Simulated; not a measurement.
One composition, many first guesses: [Ge3]+. Multiplicity 2 throughout.

The numbers are results of PBE0-D3(BJ)/def2-TZVP, unrestricted, not measurements.

```tsv
	start	first stationary point	final structure	point group	ΔE (kcal/mol)
A	linear chain	very flat minimum	network as at the start; a linear chain Ge–Ge–Ge; against C: sorted bond angles differing by up to 90°	D∞h	9.8
B	planar ring	minimum	network as at the start; planar, 3 bonds (3 Ge with 2 neighbours)	C2v	0.0
C	zigzag chain	minimum	network as at the start; a bent chain Ge–Ge–Ge	C2v	3.3
```

ΔE is the electronic energy of the final structure above the lowest one found. Bonds are judged by distance (1.2 times the sum of covalent radii, 1.32 for bridging hydrogen, 1.5 where pieces are held stiffly; atoms across a flat four-ring of two O, N, S or halogen bridges, and doubly bridged s-block atoms, are not joined). A few starts can't show that the lowest structure is among them.
The multiplicity was held at 2; other spin states were not compared, and one may lie lower.
A: This linear structure has bending modes that are not degenerate, as happens for one component of a Π or Δ state; one real determinant describes such a state only in part.
A: <S²> is 1.09 against 0.75 for a pure state, so the energy is that of a mixture of spin states.
B: <S²> is 1.32 against 0.75 for a pure state, so the energy is that of a mixture of spin states.
